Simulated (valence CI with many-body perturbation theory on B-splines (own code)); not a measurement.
# Cf LXXXV: electric-dipole lines

Calculated by valence CI with perturbative core correlation (CI+MBPT): four valence electrons over a frozen Dirac-Fock core [Ne], radial functions for each j: 11 s, 11 p, 10 d, 8 f, 5 g, 2 h, with the one-electron correlation potential Σ1 (screened to all orders), the two-electron term Σ2, the three-electron term Σ3, Breit, model QED; selected single and double excitations, second order for the rest, scaled by the run's own slope (own B-spline code, finite nucleus).

The last digits are not significant, and no measured levels were compared; by estimate large intervals hold to a few tenths of a per cent, small ones and those within an open d or f shell to about a per cent. Among the levels kept, up to 600 cm⁻¹ of a level comes from second order outside the variational space, and about a tenth of that is noise between levels of different J, which matters for small intervals.

Lines 151 to 200 of 541 in falling wavelength, among levels below 44097 × 10³ cm⁻¹, chosen from the strongest by gf and those to the six lowest levels. Wavelengths and rates use the calculated energies. Electric multipoles are in the length gauge, E1 and E2 with the static RPA response of the core. Weak lines are less certain than strong ones. Lines between different terms over intervals too small for the method are left out, as are lines whose strength nearly cancels. Where a level lies close to another of its J and parity, the split of strength between their lines is uncertain. The highest levels of a list are the least certain.

Levels are named by their leading jj configuration (3d3/2^4 stands for four electrons in 3d with j = 3/2), which in mixed levels can hold well under half, so a name can repeat and another be missing. Letters in brackets count levels of one name in rising energy.

| λ vac (Å) | Upper | Lower | A (s⁻¹) | log gf | Branch % |
| --- | --- | --- | --- | --- | --- |
| 19.30 | (3s 3p1/2 3p3/2 3d5/2) J=2 [b] | (3s 3p1/2 3p3/2^2) J=3 | 2.96e+11 | -1.08 | 4.2 |
| 19.29 | (3p1/2^2 3p3/2 3d5/2) J=3 | (3p1/2^2 3p3/2^2) J=2 | 1.25e+12 | -0.31 | 23.0 |
| 19.28 | (3s 3p1/2 3p3/2 3d5/2) J=1 [c] | (3s 3p1/2 3p3/2^2) J=1 [a] | 9.36e+11 | -0.81 | 21.2 |
| 19.27 | (3s 3p1/2 3d3/2 3d5/2) J=4 [a] | (3s 3p1/2 3p3/2 3d3/2) J=3 [a] | 7.79e+11 | -0.41 | 30.3 |
| 19.27 | (3s 3p1/2 3d5/2^2) J=0 | (3s 3p1/2 3p3/2 3d5/2) J=1 [b] | 1.54e+12 | -1.07 | 48.7 |
| 19.26 | (3s 3p1/2 3d3/2 3d5/2) J=3 [a] | (3s 3p1/2 3p3/2 3d3/2) J=2 [a] | 1.09e+12 | -0.37 | 70.4 |
| 19.26 | (3s 3p1/2 3d3/2 3d5/2) J=5 | (3s 3p1/2 3p3/2 3d3/2) J=4 | 1.19e+12 | -0.14 | 93.4 |
| 19.25 | (3s 3p1/2 3d3/2 3d5/2) J=2 [c] | (3s 3p1/2 3p3/2 3d3/2) J=1 [b] | 7.74e+11 | -0.67 | 2.3 |
| 19.25 | (3s 3p1/2 3d5/2^2) J=2 [a] | (3s 3p1/2 3p3/2 3d5/2) J=3 [a] | 3.69e+11 | -0.99 | 12.8 |
| 19.25 | (3s 3p1/2 3d3/2 3d5/2) J=3 [b] | (3p1/2^2 3p3/2^2) J=2 | 2.20e+11 | -1.07 | 6.3 |
| 19.24 | (3s 3p1/2 3p3/2 3d5/2) J=3 [a] | (3s 3p1/2 3p3/2^2) J=2 [a] | 1.71e+12 | -0.18 | 83.0 |
| 19.23 | (3p1/2^2 3d3/2 3d5/2) J=4 | (3s 3p1/2 3d3/2^2) J=3 | 5.08e+11 | -0.60 | 34.2 |
| 19.23 | (3s^2 3d3/2 3d5/2) J=1 | (3s^2 3p3/2 3d3/2) J=0 | 7.18e+11 | -0.92 | 1.2 |
| 19.23 | (3s^2 3d3/2 3d5/2) J=1 | (3s^2 3p3/2 3d3/2) J=1 | 6.63e+11 | -0.96 | 1.1 |
| 19.22 | (3s 3p3/2^2 3d5/2) J=2 [c] | (3s 3p3/2^3) J=1 | 2.57e+12 | -0.15 | 4.2 |
| 19.21 | (3s 3p1/2 3d5/2^2) J=3 [a] | (3s 3p1/2 3p3/2 3d5/2) J=4 [b] | 2.03e+11 | -1.10 | 7.6 |
| 19.19 | (3s 3p1/2 3p3/2 3d5/2) J=2 [c] | (3s 3p1/2 3p3/2^2) J=2 [b] | 4.72e+11 | -0.89 | 7.0 |
| 19.17 | (3s 3p1/2 3p3/2 3d5/2) J=1 [b] | (3s 3p1/2 3p3/2^2) J=0 | 8.18e+11 | -0.87 | 9.0 |
| 19.15 | (3s 3p1/2 3p3/2 3d5/2) J=3 [d] | (3s 3p1/2 3p3/2^2) J=2 [b] | 1.49e+12 | -0.24 | 6.0 |
| 19.12 | (3s 3p1/2 3d3/2 3d5/2) J=1 [a] | (3s 3p1/2 3p3/2 3d3/2) J=1 [a] | 6.36e+11 | -0.98 | 38.9 |
| 19.11 | (3s 3p1/2 3d3/2 3d5/2) J=4 [b] | (3s 3p1/2 3p3/2 3d3/2) J=4 | 1.93e+11 | -1.02 | 5.4 |
| 19.10 | (3s 3p1/2 3d3/2 3d5/2) J=2 [a] | (3s 3p1/2 3p3/2 3d3/2) J=2 [a] | 5.24e+11 | -0.84 | 18.1 |
| 19.10 | (3s 3p1/2 3d3/2 3d5/2) J=4 [c] | (3s 3p1/2 3p3/2 3d3/2) J=3 [c] | 5.87e+11 | -0.54 | 1.2 |
| 19.10 | (3p1/2^2 3d5/2^2) J=2 | (3p1/2^2 3p3/2 3d5/2) J=2 | 9.85e+11 | -0.57 | 36.5 |
| 19.07 | (3s^2 3p3/2 3d5/2) J=3 | (3s^2 3p3/2^2) J=2 | 2.44e+12 | -0.03 | 98.8 |
| 19.06 | (3s 3p1/2 3d5/2^2) J=1 [b] | (3s 3p1/2 3p3/2 3d5/2) J=1 [c] | 7.06e+11 | -0.94 | 18.8 |
| 19.03 | (3s 3p1/2 3d3/2 3d5/2) J=1 [a] | (3s 3p1/2 3p3/2 3d3/2) J=0 | 7.38e+11 | -0.92 | 45.1 |
| 19.03 | (3s^2 3d5/2^2) J=0 | (3s^2 3p3/2 3d5/2) J=1 | 3.29e+12 | -0.75 | 95.5 |
| 19.02 | (3s 3p1/2 3d5/2^2) J=3 [a] | (3s 3p1/2 3p3/2 3d5/2) J=3 [b] | 1.30e+12 | -0.31 | 48.5 |
| 19.02 | (3s 3p1/2 3d5/2^2) J=1 [b] | (3s 3p1/2 3p3/2 3d5/2) J=2 [c] | 5.75e+11 | -1.03 | 15.3 |
| 19.00 | (3s^2 3d3/2 3d5/2) J=4 | (3s^2 3p3/2 3d3/2) J=3 | 1.36e+12 | -0.18 | 2.7 |
| 18.96 | (3p1/2^2 3d3/2 3d5/2) J=1 | (3p1/2^2 3p3/2 3d3/2) J=0 | 4.74e+11 | -1.12 | 30.8 |
| 18.96 | (3s 3p1/2 3d5/2^2) J=2 [b] | (3s 3p1/2 3p3/2 3d5/2) J=2 [b] | 8.24e+11 | -0.65 | 23.2 |
| 18.96 | (3s 3p1/2 3p3/2 3d5/2) J=4 [c] | (3s 3p1/2 3p3/2^2) J=3 | 1.13e+12 | -0.26 | 9.3 |
| 18.95 | (3p1/2^2 3d5/2^2) J=0 | (3p1/2^2 3p3/2 3d5/2) J=1 | 2.06e+12 | -0.96 | 64.7 |
| 18.89 | (3p1/2^2 3d3/2 3d5/2) J=3 | (3s 3p1/2 3d3/2^2) J=2 [a] | 3.79e+11 | -0.85 | 27.5 |
| 18.87 | (3s 3p1/2 3d5/2^2) J=2 [a] | (3s 3p1/2 3p3/2 3d5/2) J=2 [a] | 1.68e+12 | -0.35 | 58.3 |
| 18.87 | (3s^2 3d5/2^2) J=2 | (3s^2 3p3/2 3d5/2) J=2 | 1.90e+12 | -0.30 | 63.0 |
| 18.86 | (3p1/2^2 3d5/2^2) J=4 | (3p1/2^2 3p3/2 3d5/2) J=4 | 3.92e+11 | -0.73 | 16.4 |
| 18.86 | (3s 3p1/2 3d5/2^2) J=5 | (3s 3p1/2 3p3/2 3d5/2) J=5 | 6.62e+11 | -0.41 | 29.4 |
| 18.85 | (3s^2 3d5/2^2) J=4 | (3s^2 3p3/2 3d5/2) J=4 | 7.51e+11 | -0.44 | 27.7 |
| 18.81 | (3s 3p3/2^2 3d5/2) J=3 [c] | (3s 3p3/2^3) J=2 | 1.92e+12 | -0.15 | 3.8 |
| 18.80 | (3s 3p1/2 3p3/2 3d5/2) J=3 [b] | (3s 3p1/2 3p3/2^2) J=2 [a] | 2.11e+11 | -1.11 | 4.6 |
| 18.79 | (3s 3p1/2 3d3/2 3d5/2) J=4 [c] | (3s 3p1/2 3p3/2 3d3/2) J=3 [b] | 6.59e+11 | -0.50 | 1.3 |
| 18.74 | (3s 3p3/2^2 3d5/2) J=2 [b] | (3s 3p3/2^3) J=2 | 4.46e+11 | -0.93 | 1.4 |
| 18.74 | (3s 3p1/2^2 3d5/2) J=2 | (3s 3p1/2^2 3p3/2) J=2 | 1.86e+11 | -1.31 | 14.3 |
| 18.69 | (3s 3p1/2 3d5/2^2) J=1 [a] | (3s 3p1/2 3p3/2 3d5/2) J=1 [a] | 7.54e+11 | -0.93 | 20.2 |
| 18.62 | (3s 3p1/2 3d5/2^2) J=4 [a] | (3s 3p1/2 3p3/2 3d5/2) J=4 [a] | 7.27e+11 | -0.47 | 25.8 |
| 18.48 | (3p1/2^2 3d5/2^2) J=2 | (3s 3p1/2 3d3/2 3d5/2) J=2 [a] | 3.52e+11 | -1.05 | 13.0 |
| 18.26 | (3s 3p1/2 3p3/2 3d5/2) J=3 [c] | (3s 3p1/2 3p3/2^2) J=2 [a] | 2.61e+11 | -1.04 | 1.3 |

**Question.** How does gf follow from A for the line at 19.15 Å?

**Answer.** gf = 1.4992 × (2J+1)_upper × A / σ², with σ = 5223138 cm⁻¹ and 2J+1 = 7: gf = 0.571.

Run time: the calculation behind this needed 3.2 min on one thread of Intel Xeon Platinum 8175M (Skylake/Cascade Lake). The host was shared with other jobs.
